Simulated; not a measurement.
Method: PBE-D3(BJ)/def2-SVP run with an electronic-structure code. No frequencies were computed at this level.

Input:
```yaml
crystal:
  periodic: [false, false, false]
  atoms:
    - { symbol: F, position_ang: [8.484187, -1.082338, 0.535877] }
    - { symbol: Ge, position_ang: [6.77513, -1.337286, 0.168294] }
    - { symbol: Ge, position_ang: [5.638294, 0.776045, 0.309934] }
    - { symbol: Ge, position_ang: [3.297435, 0.662849, -0.227287] }
    - { symbol: Ge, position_ang: [1.897582, 2.608985, -0.048901] }
    - { symbol: Ge, position_ang: [-0.420784, 2.367591, -0.642444] }
    - { symbol: Ge, position_ang: [-1.870269, 4.27544, -0.433931] }
    - { symbol: Ge, position_ang: [-4.165784, 4.005566, -1.096392] }
    - { symbol: Ge, position_ang: [-5.715562, 5.835602, -0.928803] }
    - { symbol: Ge, position_ang: [-7.920184, 5.331754, -1.744159] }
    - { symbol: F, position_ang: [-8.943118, 6.753076, -1.5109] }
    - { symbol: H, position_ang: [6.89921, -2.016875, -1.185198] }
    - { symbol: H, position_ang: [6.448475, -2.416606, 1.186947] }
    - { symbol: H, position_ang: [6.360964, 1.772253, -0.57415] }
    - { symbol: H, position_ang: [5.866307, 1.351766, 1.693278] }
    - { symbol: H, position_ang: [2.691564, -0.460888, 0.596392] }
    - { symbol: H, position_ang: [3.1701, 0.079534, -1.623913] }
    - { symbol: H, position_ang: [2.006912, 3.166596, 1.357798] }
    - { symbol: H, position_ang: [2.513828, 3.735918, -0.856262] }
    - { symbol: H, position_ang: [-0.513406, 1.830466, -2.059006] }
    - { symbol: H, position_ang: [-1.012257, 1.209279, 0.13994] }
    - { symbol: H, position_ang: [-1.827655, 4.79124, 0.992171] }
    - { symbol: H, position_ang: [-1.276461, 5.451142, -1.186706] }
    - { symbol: H, position_ang: [-4.212928, 3.489024, -2.524321] }
    - { symbol: H, position_ang: [-4.768047, 2.824183, -0.35559] }
    - { symbol: H, position_ang: [-5.83068, 6.338034, 0.496119] }
    - { symbol: H, position_ang: [-5.204391, 7.062839, -1.656758] }
    - { symbol: H, position_ang: [-8.120386, 5.109166, -3.23401] }
    - { symbol: H, position_ang: [-8.752065, 4.290517, -1.014132] }
basis:
  gaussian: { orbitals: def2-svp }
hamiltonian:
  xc: pbe
  dispersion: d3bj
relax:
  max_steps: 150
```

Output:

```
Functional definition: PBE
4499 factors; their error is unknown
mean field evaluation 1: about -514235.1016 eV, gradient 7.6e1 eV
mean field evaluation 2: about -514200.7360 eV, gradient 1.6e2 eV
mean field evaluation 4: about -514243.1161 eV, gradient 7.4e0 eV
mean field evaluation 8: about -514243.1785 eV, gradient 7.2e-1 eV
mean field evaluation 16: about -514242.8665 eV, gradient 8.8e-4 eV
mean field -514242.86646639 eV, -18898.0767763058 hartree, gradient 5.9e-5 eV, S^2 0.000000; 0 other end points of the search recorded, 0 dependent functions left out
reference -514242.86655477 eV, -18898.0767795536 hartree; 162, 162 occupied and 244, 244 virtual orbitals, 4499 factors
relax step   1: F+E_penalty+E_count = -514243.70682831 eV  Δ(F+E_penalty+E_count) = +0.000e0 eV  max|allowed force component| = 7.278e-1 eV/Å  Δτ_max = 0.0000 Å  (30 SCF iters, accepted)
these checks for a lower state are left out or cut short: starts, cluster_reference, orbital_swaps, neighbouring_geometries, increment
4499 factors; their error is unknown
mean field -514243.47117022 eV, -18898.0989987616 hartree, gradient 8.2e-6 eV, S^2 0.000000; 0 other end points of the search recorded, 0 dependent functions left out
reference -514243.47125881 eV, -18898.0990020172 hartree; 162, 162 occupied and 244, 244 virtual orbitals, 4499 factors
relax step   2: F+E_penalty+E_count = -514244.30440371 eV  Δ(F+E_penalty+E_count) = -5.976e-1 eV  max|allowed force component| = 4.335e-1 eV/Å  Δτ_max = 0.1945 Å  (31 SCF iters, accepted)
these checks for a lower state are left out or cut short: starts, cluster_reference, orbital_swaps, neighbouring_geometries, increment
4499 factors; their error is unknown
mean field evaluation 32: about -514243.5153 eV, gradient 1.0e-3 eV
mean field -514243.51528985 eV, -18898.1006201282 hartree, gradient 9.2e-6 eV, S^2 0.000000; 0 other end points of the search recorded, 0 dependent functions left out
reference -514243.51537827 eV, -18898.1006233776 hartree; 162, 162 occupied and 244, 244 virtual orbitals, 4499 factors
relax step   3: F+E_penalty+E_count = -514244.35525490 eV  Δ(F+E_penalty+E_count) = -5.085e-2 eV  max|allowed force component| = 2.603e-1 eV/Å  Δτ_max = 0.1459 Å  (31 SCF iters, accepted)
these checks for a lower state are left out or cut short: starts, cluster_reference, orbital_swaps, neighbouring_geometries, increment
4499 factors; their error is unknown
mean field -514243.52426810 eV, -18898.1009500725 hartree, gradient 5.0e-5 eV, S^2 0.000000; 0 other end points of the search recorded, 0 dependent functions left out
reference -514243.52435622 eV, -18898.1009533108 hartree; 162, 162 occupied and 244, 244 virtual orbitals, 4499 factors
relax step   4: F+E_penalty+E_count = -514244.36831164 eV  Δ(F+E_penalty+E_count) = -1.306e-2 eV  max|allowed force component| = 3.176e-2 eV/Å  Δτ_max = 0.0704 Å  (27 SCF iters, accepted)
these checks for a lower state are left out or cut short: starts, cluster_reference, orbital_swaps, neighbouring_geometries, increment
4499 factors; their error is unknown
mean field -514243.52404277 eV, -18898.1009417921 hartree, gradient 4.6e-5 eV, S^2 0.000000; 0 other end points of the search recorded, 0 dependent functions left out
reference -514243.52413095 eV, -18898.1009450324 hartree; 162, 162 occupied and 244, 244 virtual orbitals, 4499 factors
relax step   5: F+E_penalty+E_count = -514244.36935042 eV  Δ(F+E_penalty+E_count) = -1.039e-3 eV  max|allowed force component| = 9.734e-3 eV/Å  Δτ_max = 0.0212 Å  (27 SCF iters, accepted)
these checks for a lower state are left out or cut short: starts, cluster_reference, orbital_swaps, neighbouring_geometries, increment
4499 factors; their error is unknown
mean field -514243.52332574 eV, -18898.1009154416 hartree, gradient 2.2e-5 eV, S^2 0.000000; 0 other end points of the search recorded, 0 dependent functions left out
reference -514243.52341392 eV, -18898.1009186819 hartree; 162, 162 occupied and 244, 244 virtual orbitals, 4499 factors
relax step   6: F+E_penalty+E_count = -514244.36950972 eV  Δ(F+E_penalty+E_count) = -1.593e-4 eV  max|allowed force component| = 5.368e-3 eV/Å  Δτ_max = 0.0139 Å  (25 SCF iters, accepted)
4499 factors; their error is unknown
mean field evaluation 64: about -514243.5233 eV, gradient 2.7e-2 eV
mean field -514243.52332574 eV, -18898.1009154416 hartree, gradient 2.2e-5 eV, S^2 0.000000; 1 other end points of the search recorded, 0 dependent functions left out
reference -514243.52341391 eV, -18898.1009186819 hartree; 162, 162 occupied and 244, 244 virtual orbitals, 4499 factors
Total energy: -514244.36959790 eV, -18898.1320153697 hartree
Atom 0 at     8.420460    -0.946909     0.561817 Å, force     0.003181     0.002719     0.001093 eV/Å
Atom 1 at     6.717827    -1.233502     0.169756 Å, force    -0.002316    -0.003102    -0.000259 eV/Å
Atom 2 at     5.519650     0.886021     0.312863 Å, force     0.002315     0.001176     0.000494 eV/Å
Atom 3 at     3.164019     0.578090    -0.262829 Å, force     0.000494    -0.001340    -0.000153 eV/Å
Atom 4 at     1.881051     2.644755    -0.038808 Å, force     0.000921     0.003194     0.000784 eV/Å
Atom 5 at    -0.452066     2.291433    -0.671952 Å, force    -0.002222    -0.005368    -0.001961 eV/Å
Atom 6 at    -1.832637     4.292080    -0.425918 Å, force     0.001568     0.002784     0.001493 eV/Å
Atom 7 at    -4.127216     3.858775    -1.143183 Å, force    -0.001335    -0.000478    -0.000447 eV/Å
Atom 8 at    -5.557846     5.825143    -0.894422 Å, force    -0.000904     0.002460     0.000796 eV/Å
Atom 9 at    -7.810724     5.351929    -1.700055 Å, force    -0.000498    -0.003411    -0.002140 eV/Å
Atom 10 at    -8.806891     6.797535    -1.470469 Å, force    -0.000325     0.004036     0.001385 eV/Å
Atom 11 at     6.705859    -1.832383    -1.265162 Å, force     0.000507     0.000612     0.000600 eV/Å
Atom 12 at     6.211539    -2.275939     1.206535 Å, force    -0.000091    -0.000342    -0.001623 eV/Å
Atom 13 at     6.161457     1.910704    -0.661163 Å, force    -0.001690    -0.000113     0.001153 eV/Å
Atom 14 at     5.632771     1.446218     1.756580 Å, force    -0.000334    -0.000138    -0.001064 eV/Å
Atom 15 at     2.547526    -0.510297     0.661738 Å, force     0.000947    -0.000694     0.001277 eV/Å
Atom 16 at     3.058666     0.058713    -1.725091 Å, force     0.001333    -0.000112    -0.000219 eV/Å
Atom 17 at     1.960764     3.138843     1.433105 Å, force    -0.001241    -0.000113    -0.000433 eV/Å
Atom 18 at     2.509867     3.743156    -0.941622 Å, force    -0.000537    -0.000825    -0.000106 eV/Å
Atom 19 at    -0.507062     1.816094    -2.151998 Å, force     0.000202     0.000015     0.000407 eV/Å
Atom 20 at    -1.049540     1.153528     0.204226 Å, force     0.000035     0.000770    -0.000145 eV/Å
Atom 21 at    -1.834302     4.750898     1.059501 Å, force     0.000041    -0.000964    -0.000720 eV/Å
Atom 22 at    -1.240973     5.449857    -1.278283 Å, force     0.000751    -0.000869    -0.000137 eV/Å
Atom 23 at    -4.122899     3.412466    -2.633213 Å, force    -0.001020     0.000917    -0.001170 eV/Å
Atom 24 at    -4.718350     2.686530    -0.309232 Å, force    -0.000920     0.000700     0.000487 eV/Å
Atom 25 at    -5.619013     6.235685     0.601696 Å, force     0.001402    -0.000486    -0.001142 eV/Å
Atom 26 at    -4.958781     7.008199    -1.702157 Å, force    -0.000129    -0.000822     0.000801 eV/Å
Atom 27 at    -7.847772     5.046714    -3.224317 Å, force    -0.000324    -0.001020     0.001108 eV/Å
Atom 28 at    -8.509374     4.220536    -0.894057 Å, force     0.000189     0.000816    -0.000158 eV/Å
Dipole moment:    -0.106187    -0.259959    -0.092089 e Å
```

Cost: very roughly 5 core-minutes.
